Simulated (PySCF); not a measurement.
Predicted spectroscopic data

One conformer, no relativistic terms, averaged over atoms made equivalent by symmetry, fast rotation or ring inversion, no solvent. NMR shieldings at PBE0/pcSseg-1/GIAO; PBE0-D3(BJ)/def2-SVP structure; PySCF.

Scale: TMS for 1H and 13C (reference shieldings calculated alike). Where no couplings were computed, multiplicities follow the n + 1 count of equivalent neighbours, and m marks all less simple cases (inequivalent or close neighbours, rings, F or P nearby). Shifts are as computed. Against solution values, carbons near 30 ppm lie about +2 ppm off and those near 130 ppm about +5 ppm. Of 1313 compounds with measured shifts, 239 miss one by over three times the rms of a fit or turn the order of signals round; such compounds aren't used in these exercises.

**1.** `[Si@H](C(=C)C)(C#C[SiH3])SC`, C$_{6}$H$_{12}$SSi$_{2}$. 1H NMR (600 MHz, computed): δ 6.18 (m, 1H), 6.17 (m, 1H), 5.03 (s, 1H), 4.21 (s, 3H), 1.95 (s, 3H), 1.88 (s, 3H). 13C{1H} NMR (computed): δ 146.6 (C), 141.4 (CH2), 118.3 (C), 114.1 (C), 23.3 (CH3), 12.3 (CH3).

**2.** `C=CCN([SiH3])/N=C/C`, C$_{5}$H$_{12}$N$_{2}$Si. 1H NMR (600 MHz, computed): δ 6.60 (q, 1H), 6.14 (m, 1H), 5.30 (m, 1H), 5.22 (m, 1H), 4.53 (s, 3H), 3.76 (d, 2H), 2.03 (d, 3H). 13C{1H} NMR (computed): δ 147.5, 132.8, 122.4, 63.6, 22.1.

**3.** `C=C(C)CC#C[SiH2]S[SiH3]`, C$_{6}$H$_{12}$SSi$_{2}$. 1H NMR (600 MHz, computed): δ 5.13 (m, 1H), 5.13 (m, 1H), 4.95 (s, 2H), 4.58 (s, 3H), 2.96 (s, 2H), 2.01 (s, 3H). 13C{1H} NMR (computed): δ 149.8, 122.0, 121.9, 83.4, 32.3, 23.7.

Run times: 3 timed runs behind this (PBE0/pcSseg-1 NMR shielding; inputs of 20 to 21 atoms) needed 33 to 99 s of wall time each, on one thread of Arm Neoverse N1 or Arm Neoverse V2. The hosts were shared with other jobs.
